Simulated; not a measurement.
`N#CC1=CCCCC1` → `Cc1cccc(C)n1`  (isomerisation)

Gas-phase electronic energies from the program, PBE0-D4/def2-TZVP geometries. CCSD(T)/CBS adds triple-zeta CCSD(T) − MP2 to the extrapolated MP2 energy (def2 sets, frozen cores). Functionals use def2-TZVPP. B3LYP here is the variant with VWN-RPA as its local correlation; programs differ in this. HSE06 is defined as in plane-wave codes.

```
             level  ΔE (kcal/mol)  difference from CCSD(T)/CBS
         revPBE-D4          -19.7                         -6.3
           PBE0-D4          -19.4                         -6.0
          BHLYP-D4          -18.0                         -4.6
      CAM-B3LYP-D4          -17.9                         -4.5
               PBE          -19.9                         -6.5
            revPBE          -18.8                         -5.4
              BLYP          -19.1                         -5.7
              PBE0          -19.3                         -5.9
             B3LYP          -19.0                         -5.6
           r2SCANh          -20.0                         -6.6
             HSE06          -19.4                         -6.0
             BHLYP          -17.8                         -4.4
           LC-ωPBE          -14.0                         -0.6
      MP2/def2-SVP          -12.6                          0.8
CCSD(T)/def2-TZVPP          -11.8                          1.6
     HF/def2-QZVPP          -12.5                          0.9
       CCSD(T)/CBS          -13.4                            0
```

Largest T1 diagnostic among the species: 0.012.

From BLYP to BHLYP (50 % exact exchange), in def2-TZVPP and without D4, ΔE moves by +1.4 kcal/mol. Leaving LDA and LC-ωPBE aside and taking each functional with its dispersion term where it has one, the values, not all of them listed here, spread over 5.4 kcal/mol, from r2SCAN-D4 to ωB97X-V. LDA lies −4.0 kcal/mol from PBE without D4.

CCSD(T)/CBS has its own doubt, a few kJ/mol and more with outer-core shells, so smaller differences from it don't rank the levels.

Wall times of runs on species here (17 atoms): BHLYP-D4/def2-TZVPP single point (2 runs), 2.3 to 4.3 s each; PBE0-D4/def2-TZVPP single point (2 runs), 1.8 to 6 s each; LC-wPBE/def2-TZVPP single point (2 runs), 2.6 to 7 s each; CCSD(T)/def2-SVP single point (2 runs), 3.4 to 6.5 s each; MP2/def2-QZVPP single point (2 runs), 6.5 to 11 s each; CCSD(T)/def2-TZVPP single point (2 runs), 22 to 23 s each. They ran on one NVIDIA H100 GPU, with 2 threads of AMD EPYC 7R13. The hosts and some GPUs were shared, and the program was a development build.
